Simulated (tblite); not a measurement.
Compound: C₆H₃ClFO (doublet state).
Atom-mapped SMILES: `[OH:1][c:2]1[c:3]([F:4])[c:5][cH:6][cH:7][c:8]1[Cl:9]` (hydrogens: H10 on O1; H11 on C6; H12 on C7)

The geometry is computed with GFN2-xTB (gas phase). This method treats the open shell by occupation alone, without spin polarisation.

(1) List the bond lengths, angles and torsions at this level.

Answers

(1) 
```
  bond  length (Å)     order
 O1–C2       1.347    single
 C2–C3       1.406  aromatic
 C3–F4       1.354    single
 C3–C5       1.359  aromatic
 C5–C6       1.361  aromatic
 C6–C7       1.393  aromatic
 C7–C8       1.384  aromatic
C8–Cl9       1.725    single
 C2–C8       1.396  aromatic
O1–H10       0.968    single
C6–H11       1.077    single
C7–H12       1.078    single
```

Orders are formal, as drawn. A selection of angles:
```
    angle  degrees
C2–O1–H10    109.9
 O1–C2–C3    121.8
 O1–C2–C8    121.0
 C3–C2–C8    117.2
 C2–C3–F4    116.6
 C2–C3–C5    119.7
 F4–C3–C5    123.7
 C3–C5–C6    123.8
 C5–C6–C7    117.6
C5–C6–H11    121.9
C7–C6–H11    120.6
 C6–C7–C8    120.2
C6–C7–H12    120.1
C8–C7–H12    119.7
C7–C8–Cl9    120.2
 C2–C8–C7    121.5
C2–C8–Cl9    118.3
```

Torsions: H10–O1–C2–C3 0° (synperiplanar).

The 6-membered ring C2–C3–C5–C6–C7–C8 has internal angles of 117.2° to 123.8° (sum 720°, against 720° for a flat polygon); it is planar, 0.00 Å rms from its mean plane, widest ring torsion 0°. C8 (carbon bonded to 2 C and Cl) is planar (angles 121.5°, 120.2° and 118.3°, sum 360.0°, 0.00 Å off the plane of its three neighbours). O1 (oxygen bonded to C and H) is bent (angle 109.9°). The 9 heavy atoms lie in one plane (0.000 Å rms). C2 (carbon bonded to 2 C and O) is planar (angles 121.8°, 121.0° and 117.2°, sum 360.0°, 0.00 Å off the plane of its three neighbours). C3 (carbon bonded to 2 C and F) is planar (angles 123.7°, 119.7° and 116.6°, sum 360.0°, 0.00 Å off the plane of its three neighbours). C6 (carbon bonded to 2 C and H) is planar (angles 121.9°, 120.6° and 117.6°, sum 360.0°, 0.00 Å off the plane of its three neighbours).

Point group: Cs (tolerance 0.08 Å). Its GFN2-xTB frequencies are all real (lowest 115 cm⁻¹). Torsions: H–O1–C2–C3 0°.

One conformer stands for the species.

Wall-clock times with 12 atoms in the input: GFN2-xTB geometry optimisation, 0.12 s; GFN2-xTB harmonic vibrations run, 0.39 s. They ran on one thread of Arm Neoverse V1. The times give a sense of scale, and aren't a controlled comparison. The hosts were shared, so the times are rough.
